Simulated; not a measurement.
All-electron atom: the iridium ion Ir4+ in [Xe] 4f14 5d5. Method: scalar-relativistic Kohn-Sham, r2SCAN, spin-polarised, spherical densities, finite nucleus; open shells are filled with parallel spins first (spin-orbit coupling, left out, can overturn this in heavy ions); meta-GGA in the generalised Kohn-Sham scheme; Fermi nuclear charge, rms radius 5.4032 fm; computed with a radial shooting solver on a logarithmic mesh with Libxc functionals.

Unscreened Slater integrals over Kohn-Sham orbitals (hartree). They are taken over the spin-up orbitals.

| integral | value |
|---|---|
| F0(5d,5d) | 0.61445 |
| F2(5d,5d) | 0.32609 |
| F4(5d,5d) | 0.21835 |
| F0(5d,5p) | 0.68702 |
| F2(5d,5p) | 0.34813 |
| G1(5d,5p) | 0.42139 |
| G3(5d,5p) | 0.26251 |
| F0(5d,4f) | 0.78371 |
| F2(5d,4f) | 0.19109 |
| F4(5d,4f) | 0.090512 |
| G1(5d,4f) | 0.066158 |
| G3(5d,4f) | 0.061443 |
| G5(5d,4f) | 0.048924 |
| F0(5d,5s) | 0.71496 |
| G2(5d,5s) | 0.27970 |
| F0(5p,5p) | 0.80177 |
| F2(5p,5p) | 0.43444 |
| F0(5p,4f) | 0.98338 |
| F2(5p,4f) | 0.30881 |
| G2(5p,4f) | 0.12329 |
| G4(5p,4f) | 0.10268 |
| F0(5p,5s) | 0.85219 |
| G1(5p,5s) | 0.57141 |
| F0(4f,4f) | 1.7124 |
| F2(4f,4f) | 0.84301 |
| F4(4f,4f) | 0.53520 |
| F6(4f,4f) | 0.38689 |
| F0(4f,5s) | 1.0980 |
| G3(4f,5s) | 0.15697 |
| F0(5s,5s) | 0.91706 |

Derived for the open shells (J is the average intra-shell exchange parameter used in DFT+U). 5d: Racah B = F2/49 - 5 F4/441 = 0.004179 hartree, C = 35 F4/441 = 0.01733 hartree, C/B = 4.15, F4/F2 = 0.670, J = (F2 + F4)/14 = 0.03889 hartree.

Time and hardware: the calculation behind this needed 0.23 s (wall time) on one thread (processor not recorded).
